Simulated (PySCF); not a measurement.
These are PBE-D3(BJ)/def2-TZVP // BP86-D3(BJ)/def2-SVP run with PySCF values and carry that method's errors. Gas-phase values, no solvent. 

Reference species: [Nb(Cl)5] (neutral, multiplicity 1).

The LUMO is -5.02 eV and the HOMO is -7.85 eV. The mean distance from the central atom to its bonded neighbours is 2.309 Å.

After one change: the LUMO rises by 0.39 eV; the HOMO increases by 0.31 eV; the mean distance from the central atom to its bonded neighbours falls by 0.025 Å.

Question: Which change was made? The new species is one of these.
A. [Nb(Cl)4(CH3)]
B. [Nb(Cl)3(CH3)2]
C. [Nb(Cl)(CH3)4]
D. [Nb(Cl)2(CH3)3]

Answer: A, [Nb(Cl)4(CH3)]
